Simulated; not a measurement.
Geometry (Å), basis def2-TZVP:
```xyz
6

Ge     0.23909     0.32227     0.28245
H     -0.52546    -0.69893    -0.81098
H      0.82842    -0.60756     1.42153
H     -0.88539     1.20837     0.90061
H      1.36161     1.12273    -0.23128
H     -0.92686    -1.34885    -1.54422
```

Output of a run of the program:

```
WARN dft: RAYON_NUM_THREADS=1 ignored (pool sized by the plan → 1); use --threads N
Functional definition: B3LYP
integrals: 0.02 GiB planned
609 factors; their error is unknown
mean field: 0.26 GiB planned
mean field evaluation 1: about -56597.5120 eV, gradient 1.4e1 eV
mean field evaluation 2: about -56597.8062 eV, gradient 1.3e1 eV
mean field evaluation 4: about -56598.0249 eV, gradient 3.6e-1 eV
mean field evaluation 8: about -56598.2404 eV, gradient 6.5e-2 eV
mean field -56598.24039936 eV, -2079.9469710113 hartree, gradient 4.2e-5 eV, S^2 0.756769; 0 other end points of the search recorded, 0 dependent functions left out
the calculation of the forces begins
reference -56598.24062064 eV, -2079.9469791432 hartree; 19, 18 occupied and 59, 60 virtual orbitals, 609 factors
relax step   1: F+E_penalty+E_count = -56598.36020127 eV  Δ(F+E_penalty+E_count) = +0.000e0 eV  max|allowed force component| = 1.740e0 eV/Å  Δτ_max = 0.0000 Å  (25 SCF iters, accepted)
these checks for a lower state are left out or cut short: starts, cluster_reference, orbital_swaps, neighbouring_geometries, increment
integrals: 0.02 GiB planned
609 factors; their error is unknown
mean field: 0.26 GiB planned
mean field evaluation 16: about -56598.1103 eV, gradient 4.6e0 eV
mean field -56598.45937572 eV, -2079.9550182440 hartree, gradient 1.4e-5 eV, S^2 0.755568; 0 other end points of the search recorded, 0 dependent functions left out
the calculation of the forces begins
reference -56598.45959455 eV, -2079.9550262859 hartree; 19, 18 occupied and 59, 60 virtual orbitals, 609 factors
relax step   2: F+E_penalty+E_count = -56598.57854087 eV  Δ(F+E_penalty+E_count) = -2.183e-1 eV  max|allowed force component| = 9.281e-1 eV/Å  Δτ_max = 0.1066 Å  (28 SCF iters, accepted)
these checks for a lower state are left out or cut short: starts, cluster_reference, orbital_swaps, neighbouring_geometries, increment
integrals: 0.02 GiB planned
609 factors; their error is unknown
mean field: 0.26 GiB planned
mean field -56598.63477247 eV, -2079.9614639556 hartree, gradient 1.5e-5 eV, S^2 0.752686; 0 other end points of the search recorded, 0 dependent functions left out
the calculation of the forces begins
reference -56598.63500316 eV, -2079.9614724336 hartree; 19, 18 occupied and 59, 60 virtual orbitals, 609 factors
relax step   3: F+E_penalty+E_count = -56598.74887824 eV  Δ(F+E_penalty+E_count) = -1.703e-1 eV  max|allowed force component| = 1.195e0 eV/Å  Δτ_max = 0.1954 Å  (33 SCF iters, accepted)
these checks for a lower state are left out or cut short: starts, cluster_reference, orbital_swaps, neighbouring_geometries, increment
integrals: 0.02 GiB planned
609 factors; their error is unknown
mean field: 0.25 GiB planned
mean field evaluation 32: about -56598.6523 eV, gradient 6.6e-2 eV
mean field -56598.86679919 eV, -2079.9699907804 hartree, gradient 2.6e-5 eV, S^2 0.752472; 0 other end points of the search recorded, 0 dependent functions left out
the calculation of the forces begins
reference -56598.86703724 eV, -2079.9699995285 hartree; 19, 18 occupied and 59, 60 virtual orbitals, 609 factors
relax step   4: F+E_penalty+E_count = -56598.97856837 eV  Δ(F+E_penalty+E_count) = -2.297e-1 eV  max|allowed force component| = 4.623e-1 eV/Å  Δτ_max = 0.1946 Å  (29 SCF iters, accepted)
these checks for a lower state are left out or cut short: starts, cluster_reference, orbital_swaps, neighbouring_geometries, increment
integrals: 0.02 GiB planned
609 factors; their error is unknown
mean field: 0.25 GiB planned
mean field -56598.96321946 eV, -2079.9735341599 hartree, gradient 2.5e-5 eV, S^2 0.751731; 0 other end points of the search recorded, 0 dependent functions left out
the calculation of the forces begins
reference -56598.96345924 eV, -2079.9735429717 hartree; 19, 18 occupied and 59, 60 virtual orbitals, 609 factors
relax step   5: F+E_penalty+E_count = -56599.06952451 eV  Δ(F+E_penalty+E_count) = -9.096e-2 eV  max|allowed force component| = 5.980e-1 eV/Å  Δτ_max = 0.1949 Å  (29 SCF iters, accepted)
these checks for a lower state are left out or cut short: starts, cluster_reference, orbital_swaps, neighbouring_geometries, increment
integrals: 0.02 GiB planned
609 factors; their error is unknown
mean field: 0.25 GiB planned
mean field -56599.02615865 eV, -2079.9758471325 hartree, gradient 1.7e-5 eV, S^2 0.751543; 0 other end points of the search recorded, 0 dependent functions left out
the calculation of the forces begins
reference -56599.02640068 eV, -2079.9758560268 hartree; 19, 18 occupied and 59, 60 virtual orbitals, 609 factors
relax step   6: F+E_penalty+E_count = -56599.12819178 eV  Δ(F+E_penalty+E_count) = -5.867e-2 eV  max|allowed force component| = 2.433e-1 eV/Å  Δτ_max = 0.1567 Å  (27 SCF iters, accepted)
these checks for a lower state are left out or cut short: starts, cluster_reference, orbital_swaps, neighbouring_geometries, increment
integrals: 0.02 GiB planned
609 factors; their error is unknown
mean field: 0.25 GiB planned
mean field -56599.06472779 eV, -2079.9772645225 hartree, gradient 1.6e-5 eV, S^2 0.751369; 0 other end points of the search recorded, 0 dependent functions left out
the calculation of the forces begins
reference -56599.06497217 eV, -2079.9772735031 hartree; 19, 18 occupied and 59, 60 virtual orbitals, 609 factors
relax step   7: F+E_penalty+E_count = -56599.16145346 eV  Δ(F+E_penalty+E_count) = -3.326e-2 eV  max|allowed force component| = 3.208e-2 eV/Å  Δτ_max = 0.1999 Å  (27 SCF iters, accepted)
these checks for a lower state are left out or cut short: starts, cluster_reference, orbital_swaps, neighbouring_geometries, increment
integrals: 0.02 GiB planned
609 factors; their error is unknown
mean field: 0.25 GiB planned
mean field -56599.07988818 eV, -2079.9778216563 hartree, gradient 8.5e-5 eV, S^2 0.751325; 0 other end points of the search recorded, 0 dependent functions left out
the calculation of the forces begins
reference -56599.08013694 eV, -2079.9778307983 hartree; 19, 18 occupied and 59, 60 virtual orbitals, 609 factors
relax step   8: F+E_penalty+E_count = -56599.17029551 eV  Δ(F+E_penalty+E_count) = -8.842e-3 eV  max|allowed force component| = 5.685e-2 eV/Å  Δτ_max = 0.1999 Å  (26 SCF iters, accepted)
these checks for a lower state are left out or cut short: starts, cluster_reference, orbital_swaps, neighbouring_geometries, increment
integrals: 0.02 GiB planned
609 factors; their error is unknown
mean field: 0.25 GiB planned
mean field evaluation 64: about -56598.8442 eV, gradient 2.0e0 eV
mean field -56599.06935999 eV, -2079.9774347526 hartree, gradient 8.6e-5 eV, S^2 0.751232; 0 other end points of the search recorded, 0 dependent functions left out
the calculation of the forces begins
reference -56599.06960801 eV, -2079.9774438672 hartree; 19, 18 occupied and 59, 60 virtual orbitals, 609 factors
relax step   9: F+E_penalty+E_count = -56599.15920224 eV  Δ(F+E_penalty+E_count) = +1.109e-2 eV  max|allowed force component| = 1.815e-1 eV/Å  Δτ_max = 0.0708 Å  (25 SCF iters, rejected (line search))
these checks for a lower state are left out or cut short: starts, cluster_reference, orbital_swaps, neighbouring_geometries, increment
integrals: 0.02 GiB planned
609 factors; their error is unknown
mean field: 0.25 GiB planned
mean field -56599.08247578 eV, -2079.9779167490 hartree, gradient 8.1e-5 eV, S^2 0.751289; 0 other end points of the search recorded, 0 dependent functions left out
the calculation of the forces begins
reference -56599.08272480 eV, -2079.9779259002 hartree; 19, 18 occupied and 59, 60 virtual orbitals, 609 factors
relax step  10: F+E_penalty+E_count = -56599.17218950 eV  Δ(F+E_penalty+E_count) = -1.894e-3 eV  max|allowed force component| = 3.395e-3 eV/Å  Δτ_max = 0.0354 Å  (26 SCF iters, accepted)
these checks for a lower state are left out or cut short: starts, cluster_reference, orbital_swaps, neighbouring_geometries, increment
integrals: 0.02 GiB planned
609 factors; their error is unknown
mean field: 0.25 GiB planned
mean field -56599.08372182 eV, -2079.9779625399 hartree, gradient 1.8e-5 eV, S^2 0.751280; 0 other end points of the search recorded, 0 dependent functions left out
the calculation of the forces begins
reference -56599.08397156 eV, -2079.9779717178 hartree; 19, 18 occupied and 59, 60 virtual orbitals, 609 factors
relax step  11: F+E_penalty+E_count = -56599.17247511 eV  Δ(F+E_penalty+E_count) = -2.856e-4 eV  max|allowed force component| = 5.441e-3 eV/Å  Δτ_max = 0.0350 Å  (24 SCF iters, accepted)
these checks for a lower state are left out or cut short: starts, cluster_reference, orbital_swaps, neighbouring_geometries, increment
integrals: 0.02 GiB planned
609 factors; their error is unknown
mean field: 0.25 GiB planned
mean field -56599.08454909 eV, -2079.9779929416 hartree, gradient 1.5e-5 eV, S^2 0.751277; 0 other end points of the search recorded, 0 dependent functions left out
the calculation of the forces begins
reference -56599.08479946 eV, -2079.9780021425 hartree; 19, 18 occupied and 59, 60 virtual orbitals, 609 factors
relax step  12: F+E_penalty+E_count = -56599.17256614 eV  Δ(F+E_penalty+E_count) = -9.103e-5 eV  max|allowed force component| = 7.381e-3 eV/Å  Δτ_max = 0.0262 Å  (23 SCF iters, accepted)
these checks for a lower state are left out or cut short: starts, cluster_reference, orbital_swaps, neighbouring_geometries, increment
integrals: 0.02 GiB planned
609 factors; their error is unknown
mean field: 0.25 GiB planned
mean field -56599.08477670 eV, -2079.9780013063 hartree, gradient 3.1e-5 eV, S^2 0.751277; 0 other end points of the search recorded, 0 dependent functions left out
the calculation of the forces begins
reference -56599.08502729 eV, -2079.9780105150 hartree; 19, 18 occupied and 59, 60 virtual orbitals, 609 factors
relax step  13: F+E_penalty+E_count = -56599.17257794 eV  Δ(F+E_penalty+E_count) = -1.180e-5 eV  max|allowed force component| = 1.097e-3 eV/Å  Δτ_max = 0.0083 Å  (20 SCF iters, accepted)
these checks for a lower state are left out or cut short: starts, cluster_reference, orbital_swaps, neighbouring_geometries, increment
integrals: 0.02 GiB planned
609 factors; their error is unknown
mean field: 0.25 GiB planned
mean field -56599.08480485 eV, -2079.9780023406 hartree, gradient 1.4e-5 eV, S^2 0.751277; 0 other end points of the search recorded, 0 dependent functions left out
the calculation of the forces begins
reference -56599.08505547 eV, -2079.9780115506 hartree; 19, 18 occupied and 59, 60 virtual orbitals, 609 factors
relax step  14: F+E_penalty+E_count = -56599.17257918 eV  Δ(F+E_penalty+E_count) = -1.245e-6 eV  max|allowed force component| = 1.024e-3 eV/Å  Δτ_max = 0.0025 Å  (20 SCF iters, accepted)
integrals: 0.02 GiB planned
609 factors; their error is unknown
mean field: 0.25 GiB planned
mean field evaluation 96: about -56598.2704 eV, gradient 1.4e1 eV
mean field -56599.08480485 eV, -2079.9780023406 hartree, gradient 1.4e-5 eV, S^2 0.751277; 1 other end points of the search recorded, 0 dependent functions left out
the calculation of the forces begins
reference -56599.08505547 eV, -2079.9780115506 hartree; 19, 18 occupied and 59, 60 virtual orbitals, 609 factors
Total energy: -56599.17282980 eV, -2079.9812371979 hartree
Atom 0 at     0.406472     0.614173     0.720360 Å, force    -0.000722    -0.000191     0.000010 eV/Å
Atom 1 at    -0.958027    -1.405407    -1.665337 Å, force    -0.000339    -0.000799    -0.000997 eV/Å
Atom 2 at     0.988048    -0.328574     1.794127 Å, force     0.000130    -0.000185     0.000240 eV/Å
Atom 3 at    -0.642889     1.563930     1.334289 Å, force     0.000065    -0.000003     0.000007 eV/Å
Atom 4 at     1.528729     1.412330     0.025087 Å, force     0.000465     0.000343    -0.000284 eV/Å
Atom 5 at    -1.230919    -1.858418    -2.190418 Å, force     0.000401     0.000835     0.001024 eV/Å
Dipole moment:    -0.002393    -0.001687    -0.002497 e Å
```

Write an input that produces this run.

Several could match; the one computed here: 
Input:
```yaml
crystal:
  periodic: [false, false, false]
  atoms:
    - {symbol: Ge, position_ang: [0.23908776, 0.32227286, 0.28244920]}
    - {symbol: H, position_ang: [-0.52546331, -0.69892799, -0.81097749]}
    - {symbol: H, position_ang: [0.82841506, -0.60755943, 1.42152909]}
    - {symbol: H, position_ang: [-0.88538599, 1.20836593, 0.90060673]}
    - {symbol: H, position_ang: [1.36161496, 1.12272816, -0.23127738]}
    - {symbol: H, position_ang: [-0.92685507, -1.34884588, -1.54422278]}
basis:
  gaussian:
    orbitals: def2-TZVP
hamiltonian:
  xc: b3lyp
  dispersion: d3bj
magnetization: {spin_polarized: true, initial_magnetization: 1}
relax: {f_tol: 0.002, max_steps: 150}
```
